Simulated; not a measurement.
Results of a calculation; reference values are marked as such.
Ra X, configuration [Xe] 4f14 5d10 6s1. Level of theory: Dirac Kohn-Sham, exchange-only PBE, spin-unpolarised, spherical densities, finite nucleus; Fermi nuclear charge, rms radius 5.7211 fm (a radial shooting solver on a logarithmic mesh with Libxc functionals).

Normalised radial functions P(r) = r R(r) (large component), r in bohr:

r            6s1/2
0.0006575   0.0461
0.0008769   0.0562
0.00116     0.0676
0.001547    0.0808
0.002064    0.0951
0.002753    0.1095
0.003642    0.1220
0.004858    0.1304
0.006479    0.1300
0.008642    0.1153
0.01143     0.0815
0.01525     0.0228
0.02034    -0.0575
0.02713    -0.1426
0.0359     -0.1959
0.04788    -0.1729
0.06386    -0.0404
0.08517     0.1598
0.1127      0.2804
0.1503      0.1626
0.2005     -0.1756
0.2674     -0.3941
0.3538     -0.1581
0.4718      0.3774
0.6293      0.5595
0.8394      0.0336
1.111      -0.7142
1.481      -1.0030
1.976      -0.6814
2.635      -0.2416
3.486      -0.0419
4.65       -0.0027

6s1/2: eigenvalue -134.45 eV, 5 radial nodes at r = 0.0167, 0.0679, 0.174, 0.386, 0.850 bohr, <r> = 1.51 bohr, 90 % of the charge inside 2.11 bohr.

Run time: the calculation behind this needed 0.14 s on one thread (processor not recorded).
